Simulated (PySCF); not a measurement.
Isomers of C3H8OSiTe, mass 217.941 u with the commonest isotopes. Computed with PBE0-D3(BJ)/def2-SVP geometry optimisation, gas phase, def2 core potentials past Kr (PySCF 2.14.0). One conformer each, none proved a minimum here; rigid rotors.

Question: Order these by out-of-plane moment Σ m c² = (Ia + Ib − Ic)/2, largest first.
A. `[SiH3:1][O:2][C@@H:3]1[CH2:4][CH2:5][Te:6]1` with Si1–O2–C3–C4 171°, O2–C3–C4–C5 -149°, C3–C4–C5–Te6 26°, C4–C5–Te6–C3 -18°, O2–C3–Te6–C5 137°
B. `[OH:1][Si@H:2]([TeH:3])[CH:4]1[CH2:5][CH2:6]1` with H–O1–Si2–Te3 72°, O1–Si2–Te3–H -169°, O1–Si2–C4–C5 147°
C. `[CH2:1]=[CH:2][Te:3][CH2:4][O:5][SiH3:6]` with C1–C2–Te3–C4 150°, C2–Te3–C4–O5 59°, Te3–C4–O5–Si6 -168°

Answer: B (37.55 u·Å²), C (12.93 u·Å²), A (11.55 u·Å²).

Question: Order these by radius of gyration √(Σ m r²/M), smallest first.
A. `[OH:1][Si@H:2]([TeH:3])[CH:4]1[CH2:5][CH2:6]1` with H–O1–Si2–Te3 72°, O1–Si2–Te3–H -169°, O1–Si2–C4–C5 147°
B. `[SiH3:1][O:2][C@@H:3]1[CH2:4][CH2:5][Te:6]1` with Si1–O2–C3–C4 171°, O2–C3–C4–C5 -149°, C3–C4–C5–Te6 26°, C4–C5–Te6–C3 -18°, O2–C3–Te6–C5 137°
C. `[CH2:1]=[CH:2][Te:3][CH2:4][O:5][SiH3:6]` with C1–C2–Te3–C4 150°, C2–Te3–C4–O5 59°, Te3–C4–O5–Si6 -168°

Answer: B (1.764 Å), A (1.805 Å), C (1.972 Å).

Question: Order these by rotational constant B, smallest first.
A. `[OH:1][Si@H:2]([TeH:3])[CH:4]1[CH2:5][CH2:6]1` with H–O1–Si2–Te3 72°, O1–Si2–Te3–H -169°, O1–Si2–C4–C5 147°
B. `[CH2:1]=[CH:2][Te:3][CH2:4][O:5][SiH3:6]` with C1–C2–Te3–C4 150°, C2–Te3–C4–O5 59°, Te3–C4–O5–Si6 -168°
C. `[SiH3:1][O:2][C@@H:3]1[CH2:4][CH2:5][Te:6]1` with Si1–O2–C3–C4 171°, O2–C3–C4–C5 -149°, C3–C4–C5–Te6 26°, C4–C5–Te6–C3 -18°, O2–C3–Te6–C5 137°

Answer: B (743.6 MHz), A (960.7 MHz), C (994.6 MHz).

```csv
SMILES,point group,Ia (u·Å²),Ib (u·Å²),Ic (u·Å²),κ,μa (D),μb (D),μc (D)
C=C[Te]CO[SiH3],C1,180.59,679.64,834.38,-0.87,1.10,0.08,1.00
O[Si@H]([TeH])C1CC1,C1,221.39,526.06,672.35,-0.73,1.97,1.12,0.84
[SiH3]O[C@@H]1CC[Te]1,C1,181.76,508.14,666.79,-0.77,0.55,0.86,0.66
```

Time and hardware: 3 timed runs behind this (PBE0-D3(BJ)/def2-SVP geometry optimisation; inputs of 14 atoms) took 96 s to 4.1 min of wall time each, on one thread of Arm Neoverse N1 or Arm Neoverse V1. The hosts were shared with other jobs, which can slow a run.
